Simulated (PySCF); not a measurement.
**Ionisation energy of Rn⁸⁴⁺ by level of theory**

Rn⁸⁴⁺ 1s2 → Rn⁸⁵⁺ 1s1 [1s1/2^1, M_J = 1/2], as a difference of total energies. Computed with PySCF 2.14 in an uncontracted even-tempered set (14 s from 330 bohr⁻², ratio 2.4; 12 p from 430 bohr⁻², ratio 2.4; 3 d from 1300 bohr⁻², ratio 2.6; 3 f from 2000 bohr⁻², ratio 2.6), with the two-component X2C-1e Hamiltonian. Correlated levels: nothing frozen; the 26 highest virtual spinors dropped. "Screened" scales the spin-orbit matrix elements by Boettger's factors to mimic the two-electron term; Breit and QED terms are absent.

```json
{"method": "GHF (screened spin-orbit)", "ionisation energy (eV)": "111170.9", "difference from reference (eV)": "+324.6"}
{"method": "GMP2 (screened spin-orbit)", "ionisation energy (eV)": "111173.3", "difference from reference (eV)": "+327.0"}
{"method": "GHF (bare spin-orbit)", "ionisation energy (eV)": "111170.9", "difference from reference (eV)": "+324.6"}
{"method": "GMP2 (bare spin-orbit)", "ionisation energy (eV)": "111173.3", "difference from reference (eV)": "+327.0"}
```

Reference: 110846.3 ± 0.5 eV (theoretical estimate listed by NIST; NIST Atomic Spectra Database, ionization energies).

For this ion Breit and QED terms and the two-electron picture change, all absent here, outweigh the correlation shift from GHF to GMP2.
